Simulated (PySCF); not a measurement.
# How exact exchange moves a shielding

Molecule: `C=C[CH2][GeH2][PH2]`, C3H9GeP.

Geometry:
| atom | x (Å) | y (Å) | z (Å) |
| --- | --- | --- | --- |
| C1 | -2.116 | -0.806 | -0.419 |
| C2 | -1.038 | -0.924 | 0.362 |
| C3 | -0.582 | 0.070 | 1.373 |
| Ge4 | 0.968 | 1.099 | 0.712 |
| P5 | 2.552 | -0.427 | -0.049 |
| H6 | -2.785 | 0.057 | -0.344 |
| H7 | -2.367 | -1.570 | -1.159 |
| H8 | -0.402 | -1.811 | 0.243 |
| H9 | -1.377 | 0.791 | 1.621 |
| H10 | -0.263 | -0.422 | 2.306 |
| H11 | 1.602 | 1.904 | 1.866 |
| H12 | 0.502 | 2.067 | -0.395 |
| H13 | 1.881 | -0.644 | -1.292 |
| H14 | 3.413 | 0.576 | -0.589 |

GIAO shieldings (ppm, equivalent atoms averaged) in PySCF on the PBE0-D3(BJ)/def2-SVP geometry, basis pcSseg-1, gas phase, non-relativistic:

| functional | exact exchange (%) | σ(C3) | σ(Ge4) |
| --- | --- | --- | --- |
| BLYP | 0 | 148.6 | 1378.5 |
| BP86 | 0 | 154.1 | 1399.3 |
| PBE | 0 | 154.6 | 1406.6 |
| B3LYP | 20 | 155.3 | 1430.5 |
| PBE0 | 25 | 162.2 | 1469.3 |
| mPW1PW91 | 25 | 161.4 | 1461.7 |
| HF | 100 | 176.2 | 1621.1 |

Problem. Fit each shielding as a line in the percentage of exact exchange.

Solution. σ(C3) = 153.1 + 0.24 x (rms 2.6 ppm); σ(Ge4) = 1397.3 + 2.27 x (rms 11.3 ppm). The functionals also differ in their semilocal parts, which the line can't hold; Hartree–Fock has no correlation at all.

Problem. What does the line predict for BHandHLYP (50 %), and what does the run give?

Solution. σ(C3): 165.1 predicted, 163.8 computed; σ(Ge4): 1510.8 predicted, 1505.4 computed ppm.

Timing: 8 timed runs behind this (inputs of 14 atoms) took 10 to 29 s of wall time each (median 24 s), on one thread of Arm Neoverse V2 or Intel Xeon Platinum 8259CL. For example: HF/pcSseg-1 NMR shielding, 10 s; B3LYP/pcSseg-1 NMR shielding, 18 s; BLYP/pcSseg-1 NMR shielding, 24 s; PBE/pcSseg-1 NMR shielding, 24 s; BHandHLYP/pcSseg-1 NMR shielding, 27 s; mPW1PW91/pcSseg-1 NMR shielding, 29 s. Each time covers all that its run computed. The hosts were shared with other jobs, which can slow a run.
